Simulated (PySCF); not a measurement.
## Finite-field polarisability of Se⁻ (selenium, charge -1)

[Ar] 3d10 4s2 4p5, 2P determinant. Calculation: PySCF 2.14, in aug-cc-pVDZ-PP with ECP10MDF (5s4p3d, 32 functions); a scalar-relativistic core potential. Frozen: 3s2 3p6 3d10. Energy changes in a uniform field (μhartree):

```
axis  F (au)        HF       MP2      CCSD   CCSD(T)
   x  0.0024   -98.408  -101.742  -103.049  -103.747
   x  0.0048  -393.780  -407.145  -412.394  -415.189
   y   0.002   -98.480  -105.108  -107.269  -109.109
   y   0.004  -394.125  -420.628  -429.307  -436.667
```

By symmetry the remaining axis equals y.

Q: Derive α along x at CCSD(T) from the two fields.

A: With ΔE = −αF²/2 − γF⁴/24, α = −(16 ΔE(F) − ΔE(2F))/(6F²) = 36.02 bohr³.

Q: And the mean polarisability at each level?

A: The components xx, yy, zz at CCSD(T) are 36.02, 54.54, 54.54, the third axis being equal by symmetry to one of the two computed. Means: HF 44.21, MP2 46.80, CCSD 47.67, CCSD(T) 48.37 bohr³.

The polarisability of an anion needs two sets of diffuse s and p functions; this basis lacks them, so these values show the method and not the converged property.

A double-zeta set is small for polarisabilities.
